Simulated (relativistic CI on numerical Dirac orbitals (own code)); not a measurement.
**Th XXXVIII: q coefficients and field-shift factors**

Calculated at this level of theory: Dirac-Coulomb-Breit CI, separate exchange-only KLI orbitals for each configuration, derivatives by finite differences, unscaled Slater integrals, QED left out (own radial code, finite nucleus).

CI space (outside the closed core [Kr] 4d10): 4f⁷.

With x = (α/α₀)² − 1 an excitation energy changes as ω = ω₀ + qx; K = 2q/ω₀ is the relative enhancement. Terms are leading LS components, so labels can repeat. The field-shift factor is F = δν/δ⟨r²⟩ for the transition from the lowest level.

Lowest level 4f⁷ ⁸S°7/2.

| Level | ω₀ (cm⁻¹) | q (cm⁻¹) | K | F (GHz/fm²) |
| --- | --- | --- | --- | --- |
| 4f⁷ ⁸S°7/2 | 59854.7 | 7061 | 0.236 | 1.72 |
| 4f⁷ ⁶D°5/2 | 102781.4 | 33980 | 0.661 | 4.59 |
| 4f⁷ ⁴H°9/2 | 107085.7 | 24070 | 0.449 | 3.97 |
| 4f⁷ ⁶I°7/2 | 116290.7 | 62390 | 1.07 | 7.01 |
| 4f⁷ ⁴K°17/2 | 117377.8 | 26910 | 0.459 | 4.54 |
| 4f⁷ ⁶P°3/2 | 127191.9 | 59130 | 0.93 | 6.97 |
| 4f⁷ ⁶I°11/2 | 129320.5 | 38420 | 0.594 | 5.53 |
| 4f⁷ ⁶I°13/2 | 135546.3 | 38800 | 0.572 | 5.73 |
| 4f⁷ ⁶F°9/2 | 144153.2 | 48090 | 0.667 | 6.53 |
| 4f⁷ ⁶I°15/2 | 144943.2 | 58450 | 0.807 | 7.42 |
| 4f⁷ ⁴D°7/2 | 152685.3 | 63070 | 0.826 | 7.79 |
| 4f⁷ ⁶D°5/2 | 162205.2 | 55940 | 0.69 | 7.44 |
| 4f⁷ ⁶G°11/2 | 167923.6 | 41740 | 0.497 | 6.56 |
| 4f⁷ ⁶D°9/2 | 176240.3 | 82880 | 0.941 | 9.78 |
| 4f⁷ ⁶H°13/2 | 181924.6 | 42700 | 0.469 | 6.93 |
| 4f⁷ ⁶I°17/2 | 182200.8 | 94510 | 1.04 | 10.9 |
| 4f⁷ ⁶D°7/2 | 182282.4 | 88810 | 0.974 | 10.3 |
| 4f⁷ ⁴D°3/2 | 183022.5 | 63100 | 0.69 | 8.38 |
| 4f⁷ ⁶P°5/2 | 187496.6 | 103300 | 1.1 | 11.5 |
| 4f⁷ ⁶I°11/2 | 190327.8 | 91670 | 0.963 | 10.7 |
| 4f⁷ ⁴F°7/2 | 195250.9 | 70230 | 0.719 | 9.19 |
| 4f⁷ ⁶D°1/2 | 195981.5 | 108700 | 1.11 | 12.1 |
| 4f⁷ ⁶I°13/2 | 197648.3 | 96400 | 0.975 | 11.3 |

At this charge energies of transitions that change n are usually good to better than 1 %, and those within a shell (Δn = 0) to a few per cent. Terms inside the open d or f shell come out 10 to 20 % too wide with unscaled integrals.
